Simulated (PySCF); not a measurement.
Two species compared at the same levels of theory.

First species: C5H11ClSi.
Numbering: `[CH2:1]=[C:2]([Cl:3])[SiH2:4][CH:5]([CH3:6])[CH3:7]` (hydrogens: H8, H9 on C1; H10, H11 on Si4; H12 on C5; H13, H14, H15 on C6; H16, H17, H18 on C7)

Cartesian coordinates in Å at the GFN2-xTB level; atoms count from 1:
```
atom  x, y, z in Å
C1     3.0708    0.5592    0.1986
C2     1.9897    0.4026   -0.5448
Cl3    1.7288    1.4676   -1.8945
Si4    0.6193   -0.8915   -0.3478
C5    -1.0405    0.0265   -0.1292
C6    -2.2026   -0.9566   -0.0117
C7    -1.0165    0.9631    1.0784
H8     3.2447   -0.0988    1.0319
H9     3.8090    1.3236    0.0157
H10    0.5922   -1.7070   -1.5650
H11    0.9425   -1.7058    0.8285
H12   -1.2154    0.6394   -1.0203
H13   -3.1477   -0.4226    0.0788
H14   -2.2577   -1.6023   -0.8851
H15   -2.0847   -1.5863    0.8675
H16   -1.9662    1.4893    1.1707
H17   -0.2247    1.7028    0.9802
H18   -0.8495    0.4033    1.9968
```

Second species: C5H11ClSi.
SMILES: `[SiH3]C/C=C\CCCl`

Levels: PBE0/def2-SVPD for dipole moment, HOMO energy, LUMO energy, HOMO–LUMO gap, static isotropic polarisability and electronic spatial extent ⟨r²⟩ about the centre of nuclear charge; TDDFT PBE0/def2-SVPD for lowest singlet excitation; TDA PBE0/def2-SVPD for lowest triplet excitation (Tamm–Dancoff); GFN2-xTB for rotational constant A and rotational constant C. Geometries: GFN2-xTB. Each structure is a single optimised conformer of the isolated species, non-relativistic unless stated; the electronic structure was computed with PySCF and density fitting.

Dipoles, sizes and rotational constants follow the conformer. The torsions of the flexible species, by atom-mapped SMILES:
- `[CH2:1]=[C:2]([Cl:3])[SiH2:4][CH:5]([CH3:6])[CH3:7]`: C1–C2–Si4–C5 122°, C2–Si4–C5–C6 178°
- `[SiH3:1][CH2:2]/[CH:3]=[CH:4]\[CH2:5][CH2:6][Cl:7]`: Si1–C2–C3–C4 88°, C3–C4–C5–C6 -116°, C4–C5–C6–Cl7 178°

Values for the first species:

| Property | Result |
| --- | --- |
| Dipole moment | 1.37 D |
| HOMO energy | -7.54 eV |
| LUMO energy | -0.62 eV |
| HOMO–LUMO gap | 6.92 eV |
| Lowest singlet excitation | 6.26 eV |
| Lowest triplet excitation (Tamm–Dancoff) | 4.02 eV |
| Static isotropic polarisability | 101.8 au |
| Electronic spatial extent ⟨r²⟩ about the centre of nuclear charge | 1407 bohr² |
| Rotational constant A | 2.723 GHz |
| Rotational constant C | 0.928 GHz |

**Question.** Estimate the same properties for the second species, and the change in each.

**Answer.** 
| property | first | second | second less first |
| --- | --- | --- | --- |
| dipole moment | 1.37 D | 2.36 D | +0.99 D |
| HOMO energy | -7.54 eV | -7.13 eV | +0.41 eV |
| LUMO energy | -0.62 eV | -0.15 eV | +0.47 eV |
| HOMO–LUMO gap | 6.92 eV | 6.98 eV | +0.06 eV |
| lowest singlet excitation | 6.26 eV | 6.28 eV | +0.02 eV |
| lowest triplet excitation (Tamm–Dancoff) | 4.02 eV | 4.19 eV | +0.17 eV |
| static isotropic polarisability | 101.8 au | 104.1 au | +2.3 au |
| electronic spatial extent ⟨r²⟩ about the centre of nuclear charge | 1407 bohr² | 1764 bohr² | +357 bohr² |
| rotational constant A | 2.723 GHz | 2.696 GHz | -0.027 GHz |
| rotational constant C | 0.928 GHz | 0.626 GHz | -0.302 GHz |

On the first: The polarisability is 15.09 Å³ as a volume (1 au = 0.148185 Å³), or 1.41 au for each of the 72 electrons. In atomic units the dipole is 0.54 e·bohr (1 au = 2.5417 D).

On the second: No computed singlet falls in the visible range (750 to 380 nm, 1.65 to 3.26 eV); S1 lies 3.02 eV above its blue end. The vertical singlet–triplet gap S1 − T1 is 2.09 eV (TDDFT singlet less Tamm–Dancoff triplet; S1: HOMO→LUMO, weight 0.53, beside HOMO→LUMO+1, weight 0.42; T1: HOMO→LUMO, weight 0.84).

Time and hardware: of two timed runs behind this (TDDFT PBE0/def2-SVPD; inputs of 18 atoms), the shorter took 58 s of wall time and the longer 1.7 min, on one thread of Arm Neoverse N1 or Arm Neoverse V2. The hosts were shared with other jobs.
